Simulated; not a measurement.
Ni4+, configuration [Ar] 3d6.

Calculated with a radial shooting solver on a logarithmic mesh with Libxc functionals: non-relativistic Kohn-Sham, BLYP, spin-unpolarised, spherical densities, point nucleus.

Energy parts (hartree):
part                       energy
total                 -1503.84310
kinetic                1502.87746
electron-nucleus      -3533.45741
Hartree                 587.90619
exchange-correlation    -61.16934

Orbitals (lengths in bohr, moments of r in powers of bohr; r(max) is where P^2 peaks; r(90%) holds 90 % of the orbital's charge):
orbital,occ.,eigenvalue (hartree),r(max),r(90%),<r^4>
1s,2,-300.9380,0.03614,0.0977,0.00004139
2s,2,-37.78172,0.2076,0.384,0.009162
2p,6,-33.29252,0.1661,0.354,0.006677
3s,2,-6.23664,0.6433,1.10,0.6248
3p,6,-4.85233,0.6437,1.16,0.7844
3d,6,-2.52899,0.6037,1.39,1.658
4s,0,-1.71764,1.801,2.86,28.66
4p,0,-1.39329,2.001,3.20,44.47

The highest occupied level is 3d at -68.817 eV. For comparison, the ionisation energy in NIST's Atomic Spectra Database is 76.1 eV (semi-empirical). In exact Kohn-Sham theory the highest level is minus the ionisation energy, but local and semilocal functionals leave it too shallow, through self-interaction and a potential that decays too fast; potentials with the right tail come closer. The electron density at the nucleus is 1.495e+04 e/bohr^3. The density falls to 0.001 e/bohr^3 at r = 2.47 bohr. Virial ratio -V/T = 2.00064.

Run on one thread of a shared host, so times are rough (Arm Neoverse N1): 0.1 s of CPU time, 0.1 s wall, 15 iterations on 2476 mesh points.

Beside tabulated values, note that spin-unpolarised runs miss the spin-polarisation part of the exchange energy of open shells.
